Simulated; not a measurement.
The geometry has D2d symmetry (within 0.05 Å) and had no frequency check at the DFT level, so a distortion to lower symmetry isn't ruled out.

Species: GaSi34H36 nanodot (central Si replaced) (charge 0, multiplicity 2).

Level of theory: PBE-D3(BJ)/def2-SVP.

Input:
```yaml
crystal:
  periodic: [false, false, false]
  atoms:
    - { symbol: Ga, position_ang: [0.0, 0.0, 0.0] }
    - { symbol: Si, position_ang: [-1.440955, -1.32265, 1.440955] }
    - { symbol: Si, position_ang: [-1.440955, 1.32265, -1.440955] }
    - { symbol: Si, position_ang: [1.440955, -1.32265, -1.440955] }
    - { symbol: Si, position_ang: [1.440955, 1.32265, 1.440955] }
    - { symbol: Si, position_ang: [-2.735084, -2.66737, -0.003106] }
    - { symbol: Si, position_ang: [-2.800599, -0.010229, -2.800599] }
    - { symbol: Si, position_ang: [-2.800599, 0.010229, 2.800599] }
    - { symbol: Si, position_ang: [-2.735084, 2.66737, 0.003106] }
    - { symbol: Si, position_ang: [-0.003106, -2.66737, -2.735084] }
    - { symbol: Si, position_ang: [0.003106, -2.667369, 2.735084] }
    - { symbol: Si, position_ang: [0.003106, 2.667369, -2.735084] }
    - { symbol: Si, position_ang: [-0.003106, 2.66737, 2.735084] }
    - { symbol: Si, position_ang: [2.735084, -2.66737, 0.003106] }
    - { symbol: Si, position_ang: [2.800599, 0.010229, -2.800599] }
    - { symbol: Si, position_ang: [2.800599, -0.010229, 2.800599] }
    - { symbol: Si, position_ang: [2.735084, 2.66737, -0.003106] }
    - { symbol: Si, position_ang: [-4.123932, -1.344618, -1.374328] }
    - { symbol: Si, position_ang: [-4.123932, 1.344618, 1.374328] }
    - { symbol: Si, position_ang: [-1.349948, -4.0189, -1.349948] }
    - { symbol: Si, position_ang: [-1.374328, -1.344618, -4.123932] }
    - { symbol: Si, position_ang: [-1.374328, 1.344618, 4.123932] }
    - { symbol: Si, position_ang: [-1.349948, 4.0189, 1.349948] }
    - { symbol: Si, position_ang: [1.349948, -4.0189, 1.349948] }
    - { symbol: Si, position_ang: [1.374328, -1.344618, 4.123932] }
    - { symbol: Si, position_ang: [1.374328, 1.344618, -4.123932] }
    - { symbol: Si, position_ang: [1.349948, 4.0189, -1.349948] }
    - { symbol: Si, position_ang: [4.123932, -1.344618, 1.374328] }
    - { symbol: Si, position_ang: [4.123932, 1.344618, -1.374328] }
    - { symbol: Si, position_ang: [-5.489385, 0.0, 0.0] }
    - { symbol: Si, position_ang: [0.0, -5.397154, 0.0] }
    - { symbol: Si, position_ang: [0.0, 0.0, -5.489385] }
    - { symbol: Si, position_ang: [0.0, 0.0, 5.489385] }
    - { symbol: Si, position_ang: [0.0, 5.397154, 0.0] }
    - { symbol: Si, position_ang: [5.489385, 0.0, 0.0] }
    - { symbol: H, position_ang: [-3.616898, -3.559479, 0.845855] }
    - { symbol: H, position_ang: [-3.68829, 0.832326, -3.68829] }
    - { symbol: H, position_ang: [-3.68829, -0.832326, 3.68829] }
    - { symbol: H, position_ang: [-3.616898, 3.559479, -0.845855] }
    - { symbol: H, position_ang: [0.845855, -3.559479, -3.616898] }
    - { symbol: H, position_ang: [-0.845855, -3.559479, 3.616898] }
    - { symbol: H, position_ang: [-0.845855, 3.559479, -3.616898] }
    - { symbol: H, position_ang: [0.845855, 3.559479, 3.616898] }
    - { symbol: H, position_ang: [3.616898, -3.559479, -0.845855] }
    - { symbol: H, position_ang: [3.68829, -0.832326, -3.68829] }
    - { symbol: H, position_ang: [3.68829, 0.832326, 3.68829] }
    - { symbol: H, position_ang: [3.616898, 3.559479, 0.845855] }
    - { symbol: H, position_ang: [-4.981698, -2.264646, -2.214588] }
    - { symbol: H, position_ang: [-4.981698, 2.264646, 2.214588] }
    - { symbol: H, position_ang: [-2.237323, -4.863972, -2.237323] }
    - { symbol: H, position_ang: [-2.214588, -2.264646, -4.981698] }
    - { symbol: H, position_ang: [-2.214588, 2.264646, 4.981698] }
    - { symbol: H, position_ang: [-2.237323, 4.863972, 2.237323] }
    - { symbol: H, position_ang: [2.237323, -4.863972, 2.237323] }
    - { symbol: H, position_ang: [2.214588, -2.264646, 4.981698] }
    - { symbol: H, position_ang: [2.214588, 2.264646, -4.981698] }
    - { symbol: H, position_ang: [2.237323, 4.863972, -2.237323] }
    - { symbol: H, position_ang: [4.981698, -2.264646, 2.214588] }
    - { symbol: H, position_ang: [4.981698, 2.264646, -2.214588] }
    - { symbol: H, position_ang: [-6.373402, 0.882068, -0.848169] }
    - { symbol: H, position_ang: [-6.373402, -0.882068, 0.848169] }
    - { symbol: H, position_ang: [0.865735, -6.280135, -0.865735] }
    - { symbol: H, position_ang: [-0.865735, -6.280135, 0.865735] }
    - { symbol: H, position_ang: [0.848169, -0.882068, -6.373402] }
    - { symbol: H, position_ang: [-0.848169, 0.882068, -6.373402] }
    - { symbol: H, position_ang: [0.848169, 0.882068, 6.373402] }
    - { symbol: H, position_ang: [-0.848169, -0.882068, 6.373402] }
    - { symbol: H, position_ang: [0.865735, 6.280135, 0.865735] }
    - { symbol: H, position_ang: [-0.865735, 6.280135, -0.865735] }
    - { symbol: H, position_ang: [6.373402, 0.882068, 0.848169] }
    - { symbol: H, position_ang: [6.373402, -0.882068, -0.848169] }
basis:
  gaussian: { orbitals: def2-svp }
hamiltonian:
  xc: pbe
  dispersion: d3bj
output:
  orbitals: { seedname: orb }
  forces: true
scf:
  lower_state_search: light
magnetization:
  spin_polarized: true
  initial_magnetization: 1
```

Output:

```
Functional definition: PBE
9107 factors; their error is unknown
mean field evaluation 1: about -320575.0183 eV, gradient 3.4e1 eV
mean field evaluation 2: about -320572.4177 eV, gradient 4.8e1 eV
mean field evaluation 4: about -320582.1182 eV, gradient 8.4e0 eV
mean field evaluation 8: about -320582.3689 eV, gradient 8.5e-1 eV
mean field evaluation 16: about -320581.3294 eV, gradient 8.0e-3 eV
mean field evaluation 32: about -320579.9166 eV, gradient 7.9e0 eV
mean field evaluation 64: about -320580.8858 eV, gradient 3.4e0 eV
mean field evaluation 96: about -320580.4646 eV, gradient 7.5e-1 eV
mean field evaluation 128: about -320580.3896 eV, gradient 3.6e-1 eV
mean field -320581.32935626 eV, -11781.1465560130 hartree, gradient 2.2e-5 eV, S^2 0.751646; 12 other end points of the search recorded, 0 dependent functions left out
reference -320581.32946280 eV, -11781.1465599281 hartree; 272, 271 occupied and 552, 553 virtual orbitals, 9107 factors
Total energy: -320587.58695609 eV, -11781.3765185650 hartree
Atom 0 at     0.000000     0.000000     0.000000 Å, force    -0.000000    -0.000000     0.000000 eV/Å
Atom 1 at    -1.440955    -1.322650     1.440955 Å, force    -0.004912    -0.005597     0.004912 eV/Å
Atom 2 at    -1.440955     1.322650    -1.440955 Å, force    -0.004912     0.005597    -0.004912 eV/Å
Atom 3 at     1.440955    -1.322650    -1.440955 Å, force     0.004912    -0.005597    -0.004912 eV/Å
Atom 4 at     1.440955     1.322650     1.440955 Å, force     0.004912     0.005597     0.004912 eV/Å
Atom 5 at    -2.735084    -2.667370    -0.003106 Å, force     0.002403     0.001456     0.005280 eV/Å
Atom 6 at    -2.800599    -0.010229    -2.800599 Å, force    -0.007087    -0.013333    -0.007087 eV/Å
Atom 7 at    -2.800599     0.010229     2.800599 Å, force    -0.007087     0.013333     0.007087 eV/Å
Atom 8 at    -2.735084     2.667370     0.003106 Å, force     0.002403    -0.001456    -0.005280 eV/Å
Atom 9 at    -0.003106    -2.667370    -2.735084 Å, force     0.005280     0.001456     0.002403 eV/Å
Atom 10 at     0.003106    -2.667369     2.735084 Å, force    -0.005280     0.001456    -0.002403 eV/Å
Atom 11 at     0.003106     2.667369    -2.735084 Å, force    -0.005280    -0.001456     0.002403 eV/Å
Atom 12 at    -0.003106     2.667370     2.735084 Å, force     0.005280    -0.001456    -0.002403 eV/Å
Atom 13 at     2.735084    -2.667370     0.003106 Å, force    -0.002403     0.001456    -0.005280 eV/Å
Atom 14 at     2.800599     0.010229    -2.800599 Å, force     0.007087     0.013333    -0.007087 eV/Å
Atom 15 at     2.800599    -0.010229     2.800599 Å, force     0.007087    -0.013333     0.007087 eV/Å
Atom 16 at     2.735084     2.667370    -0.003106 Å, force    -0.002403    -0.001456     0.005280 eV/Å
Atom 17 at    -4.123932    -1.344618    -1.374328 Å, force    -0.000326    -0.001123    -0.000801 eV/Å
Atom 18 at    -4.123932     1.344618     1.374328 Å, force    -0.000326     0.001123     0.000801 eV/Å
Atom 19 at    -1.349948    -4.018900    -1.349948 Å, force     0.002212     0.004807     0.002212 eV/Å
Atom 20 at    -1.374328    -1.344618    -4.123932 Å, force    -0.000801    -0.001123    -0.000326 eV/Å
Atom 21 at    -1.374328     1.344618     4.123932 Å, force    -0.000801     0.001123     0.000326 eV/Å
Atom 22 at    -1.349948     4.018900     1.349948 Å, force     0.002212    -0.004807    -0.002212 eV/Å
Atom 23 at     1.349948    -4.018900     1.349948 Å, force    -0.002212     0.004807    -0.002212 eV/Å
Atom 24 at     1.374328    -1.344618     4.123932 Å, force     0.000801    -0.001123     0.000326 eV/Å
Atom 25 at     1.374328     1.344618    -4.123932 Å, force     0.000801     0.001123    -0.000326 eV/Å
Atom 26 at     1.349948     4.018900    -1.349948 Å, force    -0.002212    -0.004807     0.002212 eV/Å
Atom 27 at     4.123932    -1.344618     1.374328 Å, force     0.000326    -0.001123     0.000801 eV/Å
Atom 28 at     4.123932     1.344618    -1.374328 Å, force     0.000326     0.001123    -0.000801 eV/Å
Atom 29 at    -5.489385     0.000000     0.000000 Å, force     0.001137    -0.000000     0.000000 eV/Å
Atom 30 at     0.000000    -5.397154     0.000000 Å, force     0.000000    -0.007160     0.000000 eV/Å
Atom 31 at     0.000000     0.000000    -5.489385 Å, force     0.000000    -0.000000     0.001137 eV/Å
Atom 32 at     0.000000     0.000000     5.489385 Å, force    -0.000000    -0.000000    -0.001137 eV/Å
Atom 33 at     0.000000     5.397154     0.000000 Å, force    -0.000000     0.007160     0.000000 eV/Å
Atom 34 at     5.489385     0.000000     0.000000 Å, force    -0.001137    -0.000000    -0.000000 eV/Å
Atom 35 at    -3.616898    -3.559479     0.845855 Å, force     0.003450    -0.002720    -0.005897 eV/Å
Atom 36 at    -3.688290     0.832326    -3.688290 Å, force     0.001481    -0.000973     0.001481 eV/Å
Atom 37 at    -3.688290    -0.832326     3.688290 Å, force     0.001481     0.000973    -0.001481 eV/Å
Atom 38 at    -3.616898     3.559479    -0.845855 Å, force     0.003450     0.002720     0.005897 eV/Å
Atom 39 at     0.845855    -3.559479    -3.616898 Å, force    -0.005897    -0.002720     0.003450 eV/Å
Atom 40 at    -0.845855    -3.559479     3.616898 Å, force     0.005897    -0.002720    -0.003450 eV/Å
Atom 41 at    -0.845855     3.559479    -3.616898 Å, force     0.005897     0.002720     0.003450 eV/Å
Atom 42 at     0.845855     3.559479     3.616898 Å, force    -0.005897     0.002720    -0.003450 eV/Å
Atom 43 at     3.616898    -3.559479    -0.845855 Å, force    -0.003450    -0.002720     0.005897 eV/Å
Atom 44 at     3.688290    -0.832326    -3.688290 Å, force    -0.001481     0.000973     0.001481 eV/Å
Atom 45 at     3.688290     0.832326     3.688290 Å, force    -0.001481    -0.000973    -0.001481 eV/Å
Atom 46 at     3.616898     3.559479     0.845855 Å, force    -0.003450     0.002720    -0.005897 eV/Å
Atom 47 at    -4.981698    -2.264646    -2.214588 Å, force     0.001090    -0.002377     0.006513 eV/Å
Atom 48 at    -4.981698     2.264646     2.214588 Å, force     0.001090     0.002377    -0.006514 eV/Å
Atom 49 at    -2.237323    -4.863972    -2.237323 Å, force     0.000495     0.002709     0.000495 eV/Å
Atom 50 at    -2.214588    -2.264646    -4.981698 Å, force     0.006513    -0.002377     0.001090 eV/Å
Atom 51 at    -2.214588     2.264646     4.981698 Å, force     0.006514     0.002377    -0.001090 eV/Å
Atom 52 at    -2.237323     4.863972     2.237323 Å, force     0.000495    -0.002709    -0.000495 eV/Å
Atom 53 at     2.237323    -4.863972     2.237323 Å, force    -0.000495     0.002709    -0.000495 eV/Å
Atom 54 at     2.214588    -2.264646     4.981698 Å, force    -0.006513    -0.002377    -0.001090 eV/Å
Atom 55 at     2.214588     2.264646    -4.981698 Å, force    -0.006514     0.002377     0.001090 eV/Å
Atom 56 at     2.237323     4.863972    -2.237323 Å, force    -0.000495    -0.002709     0.000495 eV/Å
Atom 57 at     4.981698    -2.264646     2.214588 Å, force    -0.001090    -0.002377    -0.006513 eV/Å
Atom 58 at     4.981698     2.264646    -2.214588 Å, force    -0.001090     0.002377     0.006514 eV/Å
Atom 59 at    -6.373402     0.882068    -0.848169 Å, force     0.001228     0.000203     0.003176 eV/Å
Atom 60 at    -6.373402    -0.882068     0.848169 Å, force     0.001228    -0.000203    -0.003176 eV/Å
Atom 61 at     0.865735    -6.280135    -0.865735 Å, force    -0.001239     0.002673     0.001239 eV/Å
Atom 62 at    -0.865735    -6.280135     0.865735 Å, force     0.001239     0.002673    -0.001239 eV/Å
Atom 63 at     0.848169    -0.882068    -6.373402 Å, force    -0.003176    -0.000203     0.001228 eV/Å
Atom 64 at    -0.848169     0.882068    -6.373402 Å, force     0.003176     0.000203     0.001228 eV/Å
Atom 65 at     0.848169     0.882068     6.373402 Å, force    -0.003176     0.000203    -0.001228 eV/Å
Atom 66 at    -0.848169    -0.882068     6.373402 Å, force     0.003176    -0.000203    -0.001228 eV/Å
Atom 67 at     0.865735     6.280135     0.865735 Å, force    -0.001239    -0.002673    -0.001239 eV/Å
Atom 68 at    -0.865735     6.280135    -0.865735 Å, force     0.001239    -0.002673     0.001239 eV/Å
Atom 69 at     6.373402     0.882068     0.848169 Å, force    -0.001228     0.000203    -0.003176 eV/Å
Atom 70 at     6.373402    -0.882068    -0.848169 Å, force    -0.001228    -0.000203     0.003176 eV/Å
Dipole moment:    -0.000000     0.000000    -0.000000 e Å
```
